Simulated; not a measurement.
## 1,2-elimination

Start structure (CH5InO2, singlet), relaxed at PBE0-D4/def2-TZVP:

```csv
atom,x (Å),y (Å),z (Å)
In1,0.0527,-0.4760,0.1132
O2,1.4644,-0.9372,1.4416
O3,-0.7982,-2.1876,-0.4066
H4,-0.3980,-2.9282,0.0565
C5,-0.4992,1.4323,-0.6485
H6,1.9572,-0.1852,1.7762
H7,-1.2878,1.3119,-1.3896
H8,0.3662,1.9085,-1.1091
H9,-0.8573,2.0615,0.1662
```

The step: CH₅InO₂ ([CH3][In]([OH])[OH]) → CH₃InO ([CH3][In][O]) + H₂O (still joined by a long In–O bond); bonds formed: O2–H4; bonds broken: O3–H4; bonds weakened to dative contacts: In1–O2. Computed with an electronic-structure code (basis: def2-TZVPP and def2-QZVPP); correlated methods freeze the cores. Filled d shells of the heavier atoms are correlated. Core potentials replace the inner electrons of the atoms past krypton. The def2 sets are not built for correlating such inner shells, so the correlated values are less sure here. Extrapolation: Hartree–Fock as exp(−7.88 √X), correlation as X^−2.97. Energies below are by CCSD(T) at an estimated basis limit (MP2 extrapolated from triple and quadruple zeta, plus CCSD(T) − MP2 in triple zeta).

**Question.** What are the electronic barrier and the energy of the step, from the start structure to the end structure? (To be estimated.)

**Answer.** By the calculation: Barrier 38.65 kcal/mol; step energy 36.92 kcal/mol (uphill); reverse barrier, their difference, 1.73 kcal/mol. Barrier and step energy count from the start structure, the reverse barrier from the end structure.

The saddle point: One imaginary mode of 530i cm⁻¹.
| pair | start (Å) | saddle (Å) | end (Å) |
| --- | --- | --- | --- |
| O2–H4 | 3.06 | 1.11 | 1.01 |
| In1–O2 | 1.99 | 2.32 | 2.51 |
| O3–H4 | 0.96 | 1.42 | 1.74 |

Zero-point energy (harmonic, PBE0-D4): ZPE is 38.78 kcal/mol at the start and 37.32 kcal/mol at the saddle, so the barrier goes from 38.65 to 37.18 kcal/mol.

T1 diagnostic: at most 0.024.

Labels in which every atom is bracketed show which atoms are joined, not bond orders.

For scale, one of the runs: CCSD(T)/def2-TZVPP, 213 basis functions, launched by `dft run in.yaml --threads 4 --pin off --events-out ev --progress --plain --max-ram 9574MiB`. Time: 61 s of wall clock on 4 CPU threads of an Intel Xeon Platinum 8488C; the host was shared. Peak host memory: 3.5 GiB.
